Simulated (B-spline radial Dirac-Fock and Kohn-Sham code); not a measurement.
# U⁷⁹⁺: scattering cross sections and density moments

System: U⁷⁹⁺, [Ne] 3s2 3p1.

Input of the calculation (task.json; shells as n, l, electrons):

```json
{"items": [{
  "Z": 92,
  "q": 79,
  "cfg": [[1, 0, 2], [2, 0, 2], [2, 1, 6], [3, 0, 2], [3, 1, 1]],
  "A": 238,
  "rrms": 5.8571,
  "do": ["scatter"],
  "s": [0.0, 0.1, 0.12, 0.14, 0.17, 0.2, 0.24, 0.29, 0.35, 0.41, 0.49, 0.59, 0.7, 0.84, 1.0, 1.2, 1.43, 1.71, 2.05, 2.45, 2.93, 3.5, 4.18],
  "pz": [0, 0.1, 0.2, 0.3, 0.4, 0.5, 0.6, 0.8, 1.0, 1.2, 1.4, 1.6, 1.8, 2.0, 2.5, 3.0, 4.0, 5.0, 7.0, 10.0, 15.0, 20.0, 30.0, 40.0, 60.0, 100.0],
  "hv_scatter": [1000, 2000, 8047.8, 17479.3, 20000, 50000, 500000, 1000000]
}]}
```

Run with: `python xray_run.py task.json out`

Model: Dirac-Fock orbitals of the configuration average with a finite nucleus. Program: a radial finite-basis atomic code.

| Property | Result |
| --- | --- |
| Sum of ⟨r⟩ | 0.8606 bohr |
| Sum of ⟨r²⟩ | 0.09294 bohr² |
| Sum of ⟨1/r⟩ | 497.89 per bohr |
| Langevin diamagnetic susceptibility | -0.0736 × 10⁻⁶ cm³/mol |
| Lamb shielding (α²/3)Σ⟨1/r⟩ | 8838 ppm |

Coherent scattering is the Thomson cross section weighted by f₀², without anomalous dispersion; incoherent scattering is Klein-Nishina weighted by S. The Lamb formula is the non-relativistic shielding expression. Electron correlation is left out. A dash stands where the photon energy is too low for the approximation behind that column; near and below the binding energies the other columns are rough too.

```
hν (keV)  coherent (b)  incoherent (b)  incoherent per electron (b)
       1         112.4               –                            –
       2         112.3               –                            –
  8.0478         110.0               –                            –
 17.4793         101.9               –                            –
      20         99.02               –                            –
      50         63.40           1.985                        0.153
     500         2.579           3.286                        0.253
    1000        0.7206           2.591                        0.199
```

Incoherent scattering overtakes coherent scattering between 50 and 500 keV.
